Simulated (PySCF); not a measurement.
C₂H₆F₂Si, SMILES C[C@@H](F)[SiH2]F.

Geometry: PBE0-D3(BJ)/def2-SVP. The structure was generated by enumeration; whether it is a known compound was not checked. The values are those of a single conformer.

Two levels are set side by side: TDA-PBE/def2-SVPD (PySCF) and TDA-LC-ωPBE/def2-SVPD (PySCF). Vertical, same geometry. The lowest singlet is HOMO→LUMO 99 % with PBE and HOMO→LUMO 81 % with the other functional; states are paired by order. Differences are taken from unrounded values.

| quantity | TDA-LC-ωPBE |
|---|---|
| lowest singlet excitation (eV) | 7.80 |
| lowest triplet excitation (TDA) (eV) | 7.22 |
| first bright state (f over 0.05) (eV) | 9.76 |
| its oscillator strength | 0.19 |

What does TDA-PBE give, and how far is it from TDA-LC-ωPBE? (Estimate from the structure and the level; the computed values follow.)


| quantity | TDA-PBE | TDA-PBE minus TDA-LC-ωPBE |
|---|---|---|
| lowest singlet excitation (eV) | 6.33 | -1.47 |
| lowest triplet excitation (TDA) (eV) | 6.00 | -1.22 |
| first bright state (f over 0.05) (eV) | 7.79 | -1.98 |
| its oscillator strength | 0.13 | -0.06 |

Functionals without exact exchange tend to place singlet excitations lower, as here. Differences between two approximate levels are no errors against the true value.

Rough cost on one machine, each run with all the roots and properties that it gave: TDA-LC-ωPBE against TDA-PBE about 3 times.
